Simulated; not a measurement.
Program: an electronic-structure code. Geometries: PBE0-D4/def2-TZVP. ΔE: electronic, gas phase. CCSD(T)/CBS adds triple-zeta CCSD(T) − MP2 to the extrapolated MP2 energy (def2 sets, frozen cores). DFT in def2-TZVPP. B3LYP here is the variant with VWN-RPA as its local correlation; programs differ in this. Each species was taken in one conformer, which may not be the lowest.

Consider the ligand exchange at the Si–C bond: `OC(O)(F)[SiH3]` + `C[O][AlH][SH]` → `C[O][AlH][S][SiH3]` + `OC(O)F`.

Task: Is it downhill or uphill in electronic energy at CCSD(T)/CBS, and by how much? (An estimate is asked.)

Result: the program gave: Downhill: ΔE = -22.7 kcal/mol.

Task: What do these levels give: PBE-D4, B3LYP-D4, ωB97X-V, r2SCAN, HF/def2-QZVPP, MP2/def2-QZVPP? (Best estimate.)

Result: the program gave: PBE-D4 -21.3, B3LYP-D4 -21.8, ωB97X-V -21.9, r2SCAN -22.1, HF/def2-QZVPP -24.7, MP2/def2-QZVPP -24.2 kcal/mol.

Largest T1 diagnostic among the species: 0.013.

The D4 term adds −1.0 kcal/mol with B3LYP and −0.6 kcal/mol with PBE0; it sums over pairs of atoms, weighted by their polarisabilities, and B3LYP, whose exchange is more repulsive, gets the larger term. From PBE to PBE0 (25 % exact exchange), in def2-TZVPP and without D4, ΔE moves by −2.1 kcal/mol.

Wall-clock times of runs on species here (7 to 12 atoms): PBE-D4/def2-TZVPP single point (4 runs), 1.4 to 3.3 s each; CCSD(T)/def2-TZVPP single point (4 runs), 25 s to 3.3 min each. They ran on 2 to 4 threads of Arm Neoverse V1 or Arm Neoverse V2 (where recorded). Some hosts were shared, and the program was a development build.
